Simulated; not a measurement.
Es XXXVIII, configuration [Kr] 4d10 4f14 5s2.

Calculated with a radial shooting solver on a logarithmic mesh with Libxc functionals: non-relativistic Kohn-Sham, LB94 model potential, spin-polarised, spherical densities, point nucleus; relativity is left out, which matters for an element this heavy.

Energy parts (Ry):
| part | energy |
|---|---|
| kinetic | 59835.4064 |
| electron-nucleus | -136100.5570 |
| Hartree | 17373.1693 |
(The LB94 potential has no energy functional, so no total or exchange-correlation energy is given.)

Orbitals (lengths in bohr, moments of r in powers of bohr; <r^-3> diverges for s and p1/2; r(max) is where P^2 peaks):
| orbital | occ. | eigenvalue (Ry) | r(max) | <r^2> | <r^4> | <r^-3> |
|---|---|---|---|---|---|---|
| 1s | 2 | -8708.377 | 0.01014 | 0.0003108 | 2.430e-07 | - |
| 2s | 2 | -1608.455 | 0.05470 | 0.004740 | 0.00003745 | - |
| 2p | 6 | -1563.783 | 0.04228 | 0.003470 | 0.00002308 | 35550 |
| 3s | 2 | -480.2999 | 0.1470 | 0.02810 | 0.001164 | - |
| 3p | 6 | -457.9571 | 0.1375 | 0.02552 | 0.001000 | 8218 |
| 3d | 10 | -416.1654 | 0.1066 | 0.01913 | 0.0006255 | 1511 |
| 4s | 2 | -187.2837 | 0.3160 | 0.1207 | 0.02035 | - |
| 4p | 6 | -176.6095 | 0.3117 | 0.1196 | 0.02036 | 2251 |
| 4d | 10 | -156.6662 | 0.2973 | 0.1150 | 0.01971 | 388.3 |
| 4f | 14 | -128.9784 | 0.2457 | 0.1001 | 0.01654 | 106.7 |
| 5s | 2 | -98.34826 | 0.5984 | 0.3940 | 0.2078 | - |

The highest occupied level is 5s at -1338.1 eV. The electron density at the nucleus is 7.028e+05 e/bohr^3. The density falls to 0.001 e/bohr^3 at r = 1.25 bohr. Summed over all electrons, <r^2> = 4.731 bohr^2, which gives a Langevin (diamagnetic) susceptibility term of -3.75 x 10^-6 cm^3/mol. For comparison, the ionisation energy in NIST's Atomic Spectra Database is 1480 eV (theoretical). In exact Kohn-Sham theory the highest level is minus the ionisation energy, but local and semilocal functionals leave it too shallow, through self-interaction and a potential that decays too fast; potentials with the right tail come closer.

The calculation behind this took 0.24 s on one thread (processor not recorded).
